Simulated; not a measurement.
Results of a calculation; reference values are marked as such.
Kinetic energies: the exact non-interacting value of the Kohn-Sham orbitals and orbital-free approximations, as 100 (|E| - |E exact|)/|E exact|, negative where the magnitude is too small. Species: Bi3+ [Hg]; Cd [Kr] 4d10 5s2; Ba [Xe] 6s2; Ba2+ [Xe]; B2+ [He] 2s1. Code: a radial shooting solver on a logarithmic mesh with Libxc functionals. Model: non-relativistic Kohn-Sham, r2SCAN, spin-polarised, spherical densities, point nucleus; meta-GGA in the generalised Kohn-Sham scheme. Every spin shell is full or empty, so the densities are truly spherical. Functionals are evaluated on that one density, not self-consistently.

[
 {"functional": "exact (hartree)", "Bi3+": "20093.7", "Cd": "5465.32", "Ba": "7883.62", "Ba2+": "7883.13", "B2+": "23.3769"},
 {"functional": "Thomas-Fermi", "Bi3+": "-4.55", "Cd": "-5.34", "Ba": "-5.14", "Ba2+": "-5.14", "B2+": "-9.86"},
 {"functional": "von Weizsacker", "Bi3+": "-65.02", "Cd": "-57.87", "Ba": "-59.93", "Ba2+": "-59.93", "B2+": "-4.87"},
 {"functional": "TF + vW", "Bi3+": "+30.44", "Cd": "+36.79", "Ba": "+34.93", "Ba2+": "+34.93", "B2+": "+85.27"},
 {"functional": "TF + vW/5", "Bi3+": "+2.45", "Cd": "+3.09", "Ba": "+2.87", "Ba2+": "+2.87", "B2+": "+9.17"},
 {"functional": "APBEK", "Bi3+": "+0.06", "Cd": "+0.15", "Ba": "+0.09", "Ba2+": "+0.09", "B2+": "+0.45"},
 {"functional": "revAPBEK", "Bi3+": "+0.20", "Cd": "+0.33", "Ba": "+0.26", "Ba2+": "+0.26", "B2+": "+1.29"},
 {"functional": "DePristo-Kress", "Bi3+": "-0.18", "Cd": "-0.07", "Ba": "-0.13", "Ba2+": "-0.13", "B2+": "+0.01"},
 {"functional": "Ernzerhof", "Bi3+": "-0.46", "Cd": "-0.37", "Ba": "-0.43", "Ba2+": "-0.43", "B2+": "+3.53"}
]

Time and hardware: 5 timed runs behind this took 0.1 to 0.31 s of wall time each (median 0.25 s), on one thread (processor not recorded).
